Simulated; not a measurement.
Results of a calculation; reference values are marked as such.
The francium anion Fr- inside a hard spherical wall (all orbitals vanish at R), configuration held at [Rn] 7s2 and not refilled when levels cross. Level of theory: scalar-relativistic Kohn-Sham, PBE, spin-polarised, spherical densities, finite nucleus; Fermi nuclear charge, rms radius 5.6951 fm (a radial shooting solver on a logarithmic mesh with Libxc functionals). Eigenvalues in eV for spin up, with the zero of energy where the potential of the charges vanishes at infinity; a dash marks a level that is unbound or too diffuse for the functional's potential to be trusted. A positive occupied level is held by the wall or, in an anion where self-interaction has pushed it up, behind a barrier. The pressure on the wall is -dE/dV.

| R (bohr) | E (hartree) | kinetic (hartree) | e(5d) | e(6s) | e(6p) | e(7s) | e(7p, empty) | e(6d, empty) | pressure (GPa) |
|---|---|---|---|---|---|---|---|---|---|
| 15 | -24248.4195 | 27892.355 | -53.613 | -24.396 | -8.206 | 0.995 | 2.083 | 2.710 | 0.0185 |
| 12 | -24248.4084 | 27892.400 | -53.011 | -23.796 | -7.619 | 1.449 | 2.867 | 3.482 | 0.109 |
| 10 | -24248.3858 | 27892.482 | -52.254 | -23.045 | -6.892 | 2.131 | 4.015 | 4.410 | 0.419 |
| 8 | -24248.3205 | 27892.699 | -50.984 | -21.799 | -5.709 | 3.638 | 6.541 | 6.050 | 2.03 |
| 7 | -24248.2416 | 27892.967 | -49.960 | -20.822 | -4.807 | 5.167 | 9.059 | 7.423 | 5.25 |
| 4 | -24246.3012 | 27900.268 | -37.395 | -10.368 | 5.580 | 30.498 | 44.508 | 23.712 | 350 |
| 3.5 | -24244.5583 | 27906.480 | -30.501 | -4.631 | 12.278 | 48.396 | 66.854 | 34.014 | 939 |
| 2 | -24206.2524 | 28030.393 | 33.947 | 80.694 | 120.67 | 303.19 | 356.56 | 181.38 | 50900 |

Time and hardware: 8 timed runs behind this took 0.27 to 0.31 s of wall time each (median 0.29 s), on one thread (processor not recorded).
